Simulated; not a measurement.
Values are calculated unless marked as measured or tabulated.
Cf LXXVII, configuration [Ar] 3d4. Code: a radial shooting solver on a logarithmic mesh with Libxc functionals. Model: Dirac Kohn-Sham, PBE, spin-unpolarised, spherical densities, point nucleus; open shells are shared between the two j in proportion to 2j + 1. Some entries of the table are withheld. Estimate them.

orbital  occ.  eigenvalue (Ry)  r(max) (bohr)  <1/r> (bohr^-1)
1s1/2       2        -10419.79       0.007181            139.0
2s1/2       2        -2357.142        0.04378            35.83
2p1/2       2        -2295.543        0.03065              (1)
2p3/2       4        -1903.627        0.04033              (2)
3s1/2       2        -897.9796            (3)            13.53
3p1/2       2        -873.3570            (4)            13.39
3p3/2       4        -771.8258            (5)            10.43
3d3/2     1.6        -739.2866        0.09783              (6)
3d5/2     2.4        -718.5119         0.1024              (7)

Answer. 
(1) 2p1/2 <1/r> (bohr^-1): 35.61
(2) 2p3/2 <1/r> (bohr^-1): 24.68
(3) 3s1/2 r(max) (bohr): 0.1214
(4) 3p1/2 r(max) (bohr): 0.1116
(5) 3p3/2 r(max) (bohr): 0.1292
(6) 3d3/2 <1/r> (bohr^-1): 10.29
(7) 3d5/2 <1/r> (bohr^-1): 9.733

Run time: the run behind this needed 0.07 s on one thread (processor not recorded).
